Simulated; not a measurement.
Reactions of CClF2GeN (`N#[C][Ge]([F])([F])[Cl]`).

Calculated with an electronic-structure code (gas phase, PBE0-D4/def2-TZVP geometries, no zero-point term in ΔE). CCSD(T)/CBS adds triple-zeta CCSD(T) − MP2 to the extrapolated MP2 energy (def2 sets, frozen cores). This one scheme is used for every species, atoms too. No spin–orbit coupling; open shells (•) take unrestricted orbitals. Spin–orbit coupling would lower the free atoms: a little for C, Cl, F; clearly for Ge. For Ge, Se outer-core shells are correlated without core-valence functions, so the limit isn't a true one: a few kJ/mol of doubt a bond, and 10 to 20 or more in all where bonds break to atoms. Scalar relativity is left out up to krypton. Each species was taken in one conformer, which may not be the lowest.

(1) Order these by ΔE at CCSD(T)/CBS, lowest first. (Best estimate.)
A. `N#[C][Ge]([F])([F])[Cl]` + H₂Se → `[F][Ge]([F])([Cl])[SeH]` + `C#N`
B. `N#[C][Ge]([F])([F])[Cl]` + `OCF` → `N#COCF` + `[F][GeH]([F])[Cl]`
C. `N#[C][Ge]([F])([F])[Cl]` + H₂ → `[F][GeH]([F])[Cl]` + `C#N`
D. `N#[C][Ge]([F])([F])[Cl]` → Cl• + `N#[C][Ge]([F])[F]`•
E. `N#[C][Ge]([F])([F])[Cl]` → F• + `N#[C][Ge]([F])[Cl]`•
F. `N#[C][Ge]([F])([F])[Cl]` + CH₄ → `[CH3][Ge]([F])([F])[C]#N` + HCl
G. `N#[C][Ge]([F])([F])[Cl]` → C• + Cl• + 2 F• + Ge• + N•
H. `N#[C][Ge]([F])([F])[Cl]` + H₂S → `[F][Ge]([F])([SH])[Cl]` + `C#N`

Largest T1 diagnostic: 0.015, for `N#[C][Ge]([F])[F]`•.

## Answers

(1) A (-65.0 kJ/mol), H (-53.3 kJ/mol), C (-28.0 kJ/mol), F (+48.5 kJ/mol), B (+93.1 kJ/mol), D (+425.7 kJ/mol), E (+548.3 kJ/mol), G (+2455.9 kJ/mol).

Wall-clock times of runs on species here (2 to 9 atoms): PBE0-D4/def2-TZVP relaxation (15 runs), 0.15 to 48 s each; PBE0-D4/def2-TZVP vibrational analysis (14 runs), 0.15 s to 3.1 min each. They ran on 2 to 4 threads of various AMD EPYC, Arm Neoverse and Intel Xeon processors (where recorded). Some hosts were shared, so the times are rough. The program was a development build.
